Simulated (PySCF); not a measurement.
BeGeH4. Atoms are numbered in the order given.

```xyz
6

Be     0.0000     0.0000    -1.9390
H      0.0000     0.0000    -3.2684
Ge     0.0000     0.0000     0.2632
H      1.2317     0.7111     0.8678
H     -1.2317     0.7111     0.8678
H      0.0000    -1.4222     0.8678
```
Charge 0, spin multiplicity 1.

Geometry optimised at B3LYP-D3(BJ)/def2-TZVP.

Method: r2SCAN/def2-TZVPD (PySCF).

Mulliken values depend strongly on the basis, most of all with diffuse functions as here. ESP charges are fitted to the potential on shells at 1.4 to 2.0 van der Waals radii. Atomic charges (e):

```
atom    IAO  ESP fit  meta-Löwdin  Mulliken
----  -----  -------  -----------  --------
Be1    1.18     0.51   (withheld)      0.03
H2    -0.59    -0.29   (withheld)      0.06
Ge3   -0.42    -0.18   (withheld)     -0.18
H4    -0.06    -0.01   (withheld)      0.03
H5    -0.06    -0.01   (withheld)      0.03
H6    -0.06    -0.01   (withheld)      0.03
```

Problem. Fill in the missing entries. (Estimate from the structure and the level; the computed values follow.)

Solution. 
- Be1, meta-Löwdin: 1.01
- H2, meta-Löwdin: -0.50
- Ge3, meta-Löwdin: -0.41
- H4, meta-Löwdin: -0.03
- H5, meta-Löwdin: -0.03
- H6, meta-Löwdin: -0.03
